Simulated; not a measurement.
Results of a calculation; reference values are marked as such.
All-electron atom: the curium ion Cm+ in [Rn] 5f7 7s2.

Level of theory: scalar-relativistic Kohn-Sham, PBEsol, spin-unpolarised, spherical densities, finite nucleus; Fermi nuclear charge, rms radius 5.8153 fm; hard spherical wall at 2.5 bohr (a radial shooting solver on a logarithmic mesh with Libxc functionals).

Energy parts (eV):
part                       energy
total                  -848532.83
kinetic                1016530.84
electron-nucleus      -2167749.29
Hartree                 316416.34
exchange-correlation    -13730.72

Orbitals (lengths in bohr, moments of r in powers of bohr; r(90%) holds 90 % of the orbital's charge):
orbital,occ.,eigenvalue (eV),<r^4>,<r>,<r^2>,r(90%)
1s,2,-128628.0,1.559e-07,0.01281,0.0002318,0.0238
2s,2,-24429.90,0.00002089,0.05373,0.003443,0.0841
2p,6,-19990.57,0.00001986,0.05065,0.003149,0.0830
3s,2,-6232.291,0.0007349,0.1387,0.02206,0.204
3p,6,-5011.986,0.0009051,0.1439,0.02405,0.215
3d,10,-4018.255,0.0007028,0.1312,0.02010,0.203
4s,2,-1607.156,0.01454,0.2991,0.1009,0.427
4p,6,-1209.163,0.02062,0.3240,0.1191,0.467
4d,10,-831.4705,0.02559,0.3354,0.1293,0.495
4f,14,-439.7528,0.02759,0.3279,0.1253,0.505
5s,2,-344.9263,0.2504,0.6150,0.4228,0.867
5p,6,-219.7196,0.4237,0.6961,0.5442,0.990
5d,10,-94.6910,0.8666,0.8162,0.7573,1.19
6s,2,-34.9390,4.543,1.308,1.872,1.81
6p,6,-2.0617,6.460,1.449,2.279,1.95
5f,7,17.3399,3.122,1.127,1.448,1.70
6d,0,38.0777,8.438,1.552,2.623,2.05
7s,2,77.6933,9.982,1.558,2.743,2.15
6f,0,93.7597,8.934,1.479,2.540,2.12
7p,0,114.9746,9.820,1.526,2.669,2.18

The highest occupied level is 7s at 77.693 eV. The configuration is held as typed, so some empty levels lie below it. Summed over all electrons, <r^2> = 49.10 bohr^2, which gives a Langevin (diamagnetic) susceptibility term of -38.9 x 10^-6 cm^3/mol. The density falls to 0.001 e/bohr^3 at r = 2.45 bohr. The pressure on the wall is 6530 GPa.

The run behind this took 0.18 s of wall time on one thread (processor not recorded).
